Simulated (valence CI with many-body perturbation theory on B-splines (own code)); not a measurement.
**Level structure of Cn⁸⁰⁺**

Computed by configuration interaction combined with many-body perturbation theory (CI+MBPT): four valence electrons over a frozen Dirac-Fock core [Ar] 3d10, radial functions for each j: 9 s, 9 p, 8 d, 6 f, 3 g, 1 h, with the one-electron correlation potential Σ1 (screened to all orders), the two-electron term Σ2, the three-electron term Σ3, Breit, model QED; selected single and double excitations, second order for the rest, scaled by the run's own slope (own B-spline code, finite nucleus).

No measured spectrum was set against this ion. As an estimate, large intervals hold to a few tenths of a per cent, small ones and those within an open d or f shell to about a per cent. The start configuration was taken from a lighter ion of the sequence.

Levels 1 to 33 of 33, with energies above the lowest level, (4s^2 4p1/2^2) J=0. "Leading %" is the weight of the configuration and term that name the level; weights of strongly mixed levels are sums over their largest components and can fall short, so below about 35 % the name and the second component can differ from the true leading terms, or belong to a minority configuration. In the jj column 3d3/2^4 stands for four electrons in 3d with j = 3/2. Lifetimes count E1, E2, E3, M1 and M2 decay at the calculated energies, and are blank where another channel may lead or the interval is too uncertain; long ones can be off by a factor of two.

```tsv
No.	Configuration	Term	J	E (eV)	Leading %	Second component	Lifetime	Leading jj
1	4s2 4p2	3P	0	0.0	67	33 % 4s2 4p2 1S		4s^2 4p1/2^2 (100 %)
2	4s2 4p2	3P	1	947.5	100		223 ps	4s^2 4p1/2 4p3/2 (100 %)
3	4s2 4p2	1D	2	954.4	66	34 % 4s2 4p2 3P	788 ps	4s^2 4p1/2 4p3/2 (100 %)
4	4s 4p3	3P°	2	1157.9	49	24 % 4s 4p3 5S°	10.7 ps	4s 4p1/2^2 4p3/2 (99 %)
5	4s 4p3	1P°	1	1182.2	30	28 % 4s 4p3 3D°	53.3 fs	4s 4p1/2^2 4p3/2 (94 %)
6	4s2 4p 4d	3F°	2	1242.3	75	20 % 4s2 4p 4d 1D°	13.9 ps	4s^2 4p1/2 4d3/2 (100 %)
7	4s2 4p 4d	3D°	1	1277.6	48	30 % 4s2 4p 4d 1P°	16.9 fs	4s^2 4p1/2 4d3/2 (94 %)
8	4s2 4p 4d	3P°	2	1431.0	48	35 % 4s2 4p 4d 3D°	399 fs	4s^2 4p1/2 4d5/2 (99 %)
9	4s2 4p 4d	3F°	3	1433.6	47	31 % 4s2 4p 4d 1F°	476 fs	4s^2 4p1/2 4d5/2 (100 %)
10	4s 4p2 4d	3D	1	1454.9	48	34 % 4s 4p2 4d 5F	5.01 ps	4s 4p1/2^2 4d3/2 (100 %)
11	4s 4p2 4d	3D	2	1462.6	30	15 % 4s 4p2 4d 3F	4.75 ps	4s 4p1/2^2 4d3/2 (99 %)
12	4s 4p2 4d	3D	3	1639.1	39	16 % 4s 4p2 4d 5D	474 fs	4s 4p1/2^2 4d5/2 (99 %)
13	4s 4p2 4d	3D	2	1653.6	26	23 % 4s 4p2 4d 3F	437 fs	4s 4p1/2^2 4d5/2 (99 %)
14	4s2 4p 4f	3G	3	1739.5	73	19 % 4s2 4p 4f 1F	623 fs	4s^2 4p1/2 4f5/2 (100 %)
15	4s2 4p 4f	3F	2	1751.9	45	32 % 4s2 4p 4f 1D	642 fs	4s^2 4p1/2 4f5/2 (99 %)
16	4s2 4p 4f	3D	3	1802.2	53	30 % 4s2 4p 4f 3F	1.14 ps	4s^2 4p1/2 4f7/2 (99 %)
17	4s2 4p 4f	3G	4	1803.0	42	32 % 4s2 4p 4f 1G	1.44 ps	4s^2 4p1/2 4f7/2 (100 %)
18	4s2 4p2	3P	2	1908.6	66	34 % 4s2 4p2 1D	22.2 ps	4s^2 4p3/2^2 (99 %)
19	4s2 4p2	1S	0	1924.5	67	32 % 4s2 4p2 3P	46.8 ps	4s^2 4p3/2^2 (99 %)
20	4s 4p2 4f	3F°	2	1952.9	46	30 % 4s 4p2 4f 5G°	508 fs	4s 4p1/2^2 4f5/2 (100 %)
21	4s 4p2 4f	3F°	3	1956.2	30	15 % 4s 4p2 4f 3G°	597 fs	4s 4p1/2^2 4f5/2 (99 %)
22	4s 4p2 4f	3F°	4	2012.0	40	17 % 4s 4p2 4f 5D°	1.30 ps	4s 4p1/2^2 4f7/2 (100 %)
23	4s 4p2 4f	3F°	3	2019.3	26	23 % 4s 4p2 4f 3G°	1.14 ps	4s 4p1/2^2 4f7/2 (99 %)
24	4s 4p3	3D°	2	2095.1	50	48 % 4s 4p3 5S°	135 fs	4s 4p1/2 4p3/2^2 (98 %)
25	4s 4p3	3D°	3	2112.5	98		159 fs	4s 4p1/2 4p3/2^2 (98 %)
26	4s 4p3	3P°	0	2121.0	95	5 % 4s2 4p 4d 3P°	70.6 fs	4s 4p1/2 4p3/2^2 (95 %)
27	4s 4p3	3P°	1	2136.6	35	25 % 4s 4p3 3S°	38.7 fs	4s 4p1/2 4p3/2^2 (96 %)
28	4s 4p3	1D°	2	2137.4	71	14 % 4s 4p3 3D°	30.3 fs	4s 4p1/2 4p3/2^2 (92 %)
29	4s 4p3	3P°	1	2140.4	31	29 % 4s 4p3 3S°	25.1 fs	4s 4p1/2 4p3/2^2 (99 %)
30	4s2 4p 4d	3D°	2	2219.6	49	20 % 4s2 4p 4d 1D°	19.0 fs	4s^2 4p3/2 4d3/2 (91 %)
31	4s2 4p 4d	3F°	3	2221.8	51	38 % 4s2 4p 4d 1F°	29.6 fs	4s^2 4p3/2 4d3/2 (98 %)
32	4s2 4p 4d	3P°	0	2223.2	95	5 % 4s 4p3 3P°	23.8 fs	4s^2 4p3/2 4d3/2 (95 %)
33	4s2 4p 4d	3P°	1	2223.4	53	37 % 4s2 4p 4d 3D°	22.6 fs	4s^2 4p3/2 4d3/2 (95 %)
```

The ionisation energy to 4s2 4p 2P°_1/2 of the next ion comes out as 7650 eV. All 33 levels together are meant to be complete up to 2310.6 eV.

Time and hardware: the calculation behind this took 38 s of wall time on one thread of Arm Neoverse V2. The host was shared, so the time is rough.
